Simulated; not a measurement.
Saddle point of C5H15OSn, doublet (C₄H₁₂Sn ([CH3][Sn]([CH3])([CH3])[CH3]) + CH₃O ([CH3][O]) → C₄H₁₁Sn ([CH2][Sn]([CH3])([CH3])[CH3]) + CH₄O ([CH3][OH]); bonds formed: H1–O7; bonds broken: H1–C2), PBE0-D4/def2-TZVP structure:

H1  (0.272, -1.301, 1.148)
C2  (-0.419, -1.511, 0.120)
Sn3  (-0.697, 0.502, -0.563)
C4  (-1.869, 0.490, -2.365)
C5  (-1.694, 1.594, 0.984)
C6  (1.246, 1.326, -0.938)
O7  (1.058, -1.143, 2.115)
C8  (2.297, -1.650, 1.749)
H9  (-1.301, -2.037, 0.486)
H10  (0.185, -2.160, -0.515)
H11  (-2.845, 0.042, -2.177)
H12  (-2.013, 1.511, -2.720)
H13  (-1.362, -0.084, -3.142)
H14  (-2.696, 1.193, 1.148)
H15  (-1.125, 1.507, 1.910)
H16  (-1.778, 2.648, 0.717)
H17  (1.771, 0.740, -1.693)
H18  (1.164, 2.355, -1.291)
H19  (1.828, 1.317, -0.016)
H20  (2.976, -1.434, 2.584)
H21  (2.714, -1.166, 0.855)
H22  (2.290, -2.738, 1.601)
(Å)

Energies are electronic, without zero-point energy. Barriers and step energies count from the start structure reached by relaxing down the imaginary mode; all methods use the PBE0-D4 structures, on which another method's saddle can fall below an end. Program: an electronic-structure code. Basis: def2-TZVPP, with def2-QZVPP for the basis limit. Cores are frozen in the correlated methods; orbitals are unrestricted. Filled d shells of the heavier atoms are correlated. Core potentials replace the inner electrons of the atoms past krypton. The def2 sets are not built for correlating such inner shells, so the correlated values are less sure here. B3LYP uses VWN-RPA correlation. Extrapolation: Hartree–Fock as exp(−7.88 √X), correlation as X^−2.97.

```json
{"method": "SPW92", "barrier (eV)": "?", "step energy (eV)": "-0.230"}
{"method": "PBE-D4", "barrier (eV)": "0.149", "step energy (eV)": "-0.115"}
{"method": "BLYP-D4", "barrier (eV)": "0.221", "step energy (eV)": "-0.082"}
{"method": "r2SCAN-D4", "barrier (eV)": "0.289", "step energy (eV)": "-0.136"}
{"method": "B97M-V", "barrier (eV)": "0.453", "step energy (eV)": "-0.037"}
{"method": "PBE0-D4", "barrier (eV)": "?", "step energy (eV)": "-0.113"}
{"method": "B3LYP-D4", "barrier (eV)": "0.393", "step energy (eV)": "-0.093"}
{"method": "r2SCAN0-D4", "barrier (eV)": "0.488", "step energy (eV)": "-0.114"}
{"method": "BHLYP-D4", "barrier (eV)": "0.699", "step energy (eV)": "-0.037"}
{"method": "CAM-B3LYP-D4", "barrier (eV)": "0.476", "step energy (eV)": "-0.120"}
{"method": "wB97X-V", "barrier (eV)": "?", "step energy (eV)": "-0.073"}
{"method": "wB97M-V", "barrier (eV)": "0.560", "step energy (eV)": "-0.107"}
{"method": "B2PLYP", "barrier (eV)": "0.434", "step energy (eV)": "-0.160"}
{"method": "PBE-QIDH", "barrier (eV)": "0.516", "step energy (eV)": "-0.186"}
{"method": "RPA on PBE", "barrier (eV)": "0.489", "step energy (eV)": "-0.117"}
{"method": "HF", "barrier (eV)": "1.327", "step energy (eV)": "0.152"}
{"method": "MP2", "barrier (eV)": "0.496", "step energy (eV)": "-0.389"}
{"method": "CCSD", "barrier (eV)": "0.632", "step energy (eV)": "-0.179"}
{"method": "CCSD(T)", "barrier (eV)": "0.517", "step energy (eV)": "-0.200"}
```

**Question.** Fill in the withheld barriers. (Judge from chemistry; the value comes from the calculation.)

**Answer.** The calculation gives: wB97X-V 0.541; SPW92 -0.146; PBE0-D4 0.389 eV. Each is the energy of the saddle less that of the start structure, by the same method.

For comparison, the barrier by CCSD(T) at an estimated basis limit (MP2 extrapolated from triple and quadruple zeta, plus CCSD(T) − MP2 in triple zeta) is 0.498 eV.

T1 diagnostic: at most 0.016. ⟨S²⟩ of the unrestricted Hartree–Fock references: 0.76 to 0.79 (a pure state has 0.75).

Labels in which every atom is bracketed show which atoms are joined, not bond orders.

For scale, one of the runs: CCSD(T)/def2-TZVPP, 446 basis functions, launched by `dft run in.yaml --threads 11 --pin off --events-out ev --progress --plain --max-ram 174080MiB --backend cuda --devices 0, --max-vram 75GiB`. Hardware: 11 CPU threads of an AMD EPYC 7R13 and one NVIDIA H100, shared host. Wall time 120 s; peak host memory 2.1 GiB.
